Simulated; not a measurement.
```yaml
crystal:
  periodic: [false, false, false]
  atoms:
    - {symbol: C, position_ang: [-0.539825, 0.130678, -0.732484]}
    - {symbol: C, position_ang: [-0.390815, 0.426912, 0.104358]}
    - {symbol: Al, position_ang: [0.604642, -0.159852, 0.660343]}
    - {symbol: O, position_ang: [0.993897, -0.919454, 0.225114]}
    - {symbol: F, position_ang: [0.929353, 0.138907, 1.572225]}
    - {symbol: H, position_ang: [-0.731177, -0.514607, -0.715499]}
    - {symbol: H, position_ang: [-1.023848, 0.534437, -1.177589]}
    - {symbol: H, position_ang: [-0.023320, 0.162947, -1.324139]}
    - {symbol: H, position_ang: [-1.010945, 0.483654, 0.574410]}
    - {symbol: H, position_ang: [-0.194863, 1.239893, 0.077039]}
    - {symbol: H, position_ang: [1.417255, -1.215974, 0.473253]}
basis:
  gaussian: {orbitals: def2-TZVPP}
hamiltonian: {xc: {name: revPBE}, pseudopotentials: {relativity: none}}
scf: {lower_state_search: full}
output: {forces: true}
```

```sh
$ dft run in.yaml --threads 4 --pin off --events-out ev --progress --plain --max-ram 10444MiB
```

Shortened log:

```
Functional definition: revPBE
1290 factors; their error is unknown
mean field evaluation 1: about -13341.1292 eV, gradient 2.1e2 eV
mean field evaluation 2: about -12956.3810 eV, gradient 4.2e2 eV
mean field evaluation 4: about -13406.9083 eV, gradient 3.1e1 eV
mean field evaluation 8: about -13408.0781 eV, gradient 1.9e-1 eV
mean field evaluation 16: about -13408.0633 eV, gradient 2.9e-3 eV
mean field -13408.06325502 eV, -492.7372363104 hartree, gradient 9.0e-6 eV, S^2 0.000000; 1 other end points of the search recorded, 0 dependent functions left out
reference -13408.06330767 eV, -492.7372382451 hartree; 24, 24 occupied and 226, 226 virtual orbitals, 1290 factors
Total energy: -13408.06330767 eV, -492.7372382451 hartree
Atom 0 at    -0.539825     0.130678    -0.732484 Å, force    -4.804705    -1.657367   -69.226842 eV/Å
Atom 1 at    -0.390815     0.426912     0.104358 Å, force    -1.310031    41.868459    65.493264 eV/Å
Atom 2 at     0.604642    -0.159852     0.660343 Å, force   -91.692196    91.238978   -23.387607 eV/Å
Atom 3 at     0.993897    -0.919454     0.225114 Å, force    12.592985  -105.738873  -125.319925 eV/Å
Atom 4 at     0.929353     0.138907     1.572225 Å, force    48.252576    44.831726   135.505589 eV/Å
Atom 5 at    -0.731177    -0.514607    -0.715499 Å, force   -16.232344   -51.721147    -2.316979 eV/Å
Atom 6 at    -1.023848     0.534437    -1.177589 Å, force   -20.592154    14.645885   -17.681424 eV/Å
Atom 7 at    -0.023320     0.162947    -1.324139 Å, force    18.682107    -0.470071   -19.380971 eV/Å
Atom 8 at    -1.010945     0.483654     0.574410 Å, force   -21.201185     2.034394    17.116149 eV/Å
Atom 9 at    -0.194863     1.239893     0.077039 Å, force     4.791938    18.411297     1.747865 eV/Å
Atom 10 at     1.417255    -1.215974     0.473253 Å, force    71.513008   -53.443282    37.450882 eV/Å
Dipole moment:     0.122447    -0.001790     0.038458 e Å
```

Task: Something in this input is off. What?

Result: The geometry is squeezed to about two thirds of its size. The run converged. The result belongs to that input, not to the molecule as meant.
